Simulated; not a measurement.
The numbers below are computed, except where a source is named.
Initial-state core-level shifts of the seaborgium ion Sg+ when its valence configuration changes from [Rn] 5f14 6d3 7s2. Code: a radial shooting solver on a logarithmic mesh with Libxc functionals. Model: scalar-relativistic Kohn-Sham, BLYP, spin-polarised, spherical densities, finite nucleus; open shells are filled with parallel spins first (spin-orbit coupling, left out, can overturn this in heavy ions); Fermi nuclear charge, rms radius 5.97 fm (estimated from 0.836 A^(1/3) + 0.57 fm). Shifts are changes of the shell-averaged eigenvalues in eV (positive: less bound); the change of the density at the nucleus, which sets a Mossbauer isomer shift, is in e/bohr^3, on a base of 2.342e+07.

[
 {"valence": "5f14 6d2 7s2 7p1", "4d": "-3.746", "5s": "-3.738", "5d": "-3.747", "6p": "-3.509", "density at nucleus": "+199"},
 {"valence": "5f13 6d2 7s2 7p2", "4d": "-15.553", "5s": "-15.217", "5d": "-14.524", "6p": "-10.023", "density at nucleus": "+905"},
 {"valence": "5f13 6d3 7s2 7p1", "4d": "-11.631", "5s": "-11.315", "5d": "-10.622", "6p": "-6.453", "density at nucleus": "+686"},
 {"valence": "5f14 6d1 7s2 7p2", "4d": "-7.549", "5s": "-7.527", "5d": "-7.543", "6p": "-7.000", "density at nucleus": "+406"},
 {"valence": "5f14 6d2 7s1.5 7p1.5", "4d": "-4.618", "5s": "-4.610", "5d": "-4.617", "6p": "-4.338", "density at nucleus": "-220"},
 {"valence": "5f14 6d2.5 7s1 7p1.5", "4d": "-3.611", "5s": "-3.609", "5d": "-3.611", "6p": "-3.422", "density at nucleus": "-712"},
 {"valence": "5f13 6d2.5 7s1 7p2.5", "4d": "-15.231", "5s": "-14.905", "5d": "-14.207", "6p": "-9.783", "density at nucleus": "-163"},
 {"valence": "5f13 6d4 7s2", "4d": "-7.745", "5s": "-7.442", "5d": "-6.747", "6p": "-2.843", "density at nucleus": "+476"},
 {"valence": "5f13 6d3 7s1 7p2", "4d": "-13.316", "5s": "-13.000", "5d": "-12.302", "6p": "-8.043", "density at nucleus": "-215"}
]

Timing: 10 timed runs behind this took 0.38 to 0.48 s of wall time each (median 0.4 s), on one thread (processor not recorded).
